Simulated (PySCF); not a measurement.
**Substituent chemical shifts**

Parent skeleton `[CH3:1][CH2:2][B:3]([F:4])[F:5]`; one hydrogen on atom 1 is replaced by X. Hydrogens on one atom are averaged.

PySCF calculation with shieldings: GIAO PBE0/pcSseg-1 and structure optimised with PBE0-D3(BJ)/def2-SVP; isolated molecule, rapidly exchanging positions averaged, one conformer, non-relativistic Hamiltonian.

Shifts are taken against calculated references (same method and geometry level): TMS for ¹³C and ¹H; ¹¹B against BF3·OEt2; CFCl3 for ¹⁹F.

Parent (X = H): C1 8.1, C2 6.6, B3 30.3, F4/F5 -64.9, H(C1) 0.98, H(C2) 0.91 ppm. Effects are Δδ = δ(X) − δ(H), positive for deshielding.

Known members:
```csv
X,C1,C2,B3,F4/F5,H(C1),H(C2)
BCl2,+17.0,+3.6,-0.6,-0.7,+0.65,+0.01
```

Four more derivatives gave (Δδ, ppm):
```json
{"compound": "1", "C1": "+10.8", "C2": "+9.9", "B3": "-0.2", "F4/F5": "+0.3", "H(C1)": "+0.32", "H(C2)": "-0.06"}
{"compound": "2", "C1": "+29.9", "C2": "-1.5", "B3": "+0.1", "F4/F5": "+1.2", "H(C1)": "+0.87", "H(C2)": "+0.61"}
{"compound": "3", "C1": "+9.3", "C2": "+6.1", "B3": "-0.3", "F4/F5": "+1.9", "H(C1)": "+0.61", "H(C2)": "+0.15"}
{"compound": "4", "C1": "+22.0", "C2": "+0.7", "B3": "-0.4", "F4/F5": "+1.2", "H(C1)": "+0.68", "H(C2)": "+0.07"}
```

Their substituents are CH2CF3, CH3, CHCl2, CHF2. Which is which?

Answers

1: X = CH3 (CCCB(F)F); 2: X = CHCl2 (FB(F)CCC(Cl)Cl); 3: X = CH2CF3 (FB(F)CCCC(F)(F)F); 4: X = CHF2 (FB(F)CCC(F)F).

Unscaled 19F shifts against computed CFCl3 carry errors that often reach 10 to 50 ppm.

Run times: 6 timed runs behind this (PBE0/pcSseg-1 NMR shielding; inputs of 10 to 16 atoms) needed 5.7 to 65 s of wall time each (median 16 s), on one thread of various Arm Neoverse and Intel Xeon processors. The hosts were shared with other jobs, which can slow a run.
